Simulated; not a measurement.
Correlation energies from several functionals, in hartree. Species: Sb36+ [Ne] 3s2 3p3; Rn [Rn]. Calculated with a radial shooting solver on a logarithmic mesh with Libxc functionals: non-relativistic Kohn-Sham, exchange-only B88, spin-polarised, spherical densities, point nucleus. Every spin shell is full or empty, so the densities are truly spherical. Functionals are evaluated on that one density, not self-consistently.

[
 {"functional": "PW92", "Sb36+": "-1.7639", "Rn": "-8.9890"},
 {"functional": "Wigner", "Sb36+": "-0.75434", "Rn": "-4.6449"},
 {"functional": "Chachiyo", "Sb36+": "-1.7404", "Rn": "-8.8924"},
 {"functional": "PBE", "Sb36+": "-0.65062", "Rn": "-5.3203"},
 {"functional": "PBEsol", "Sb36+": "-0.77922", "Rn": "-5.9495"},
 {"functional": "LYP", "Sb36+": "-0.75258", "Rn": "-4.6671"},
 {"functional": "PW91", "Sb36+": "-0.78246", "Rn": "-5.7032"},
 {"functional": "OP (B88)", "Sb36+": "-0.72115", "Rn": "-4.5769"},
 {"functional": "TPSS", "Sb36+": "-0.65773", "Rn": "-5.3181"},
 {"functional": "SCAN", "Sb36+": "-0.67330", "Rn": "-5.3439"},
 {"functional": "r2SCAN", "Sb36+": "-0.67999", "Rn": "-5.3641"},
 {"functional": "B95", "Sb36+": "-1.0070", "Rn": "-6.6035"}
]

Time and hardware: of two timed runs behind this, the shorter took 0.11 s of wall time and the longer 0.31 s, on one thread (processor not recorded).
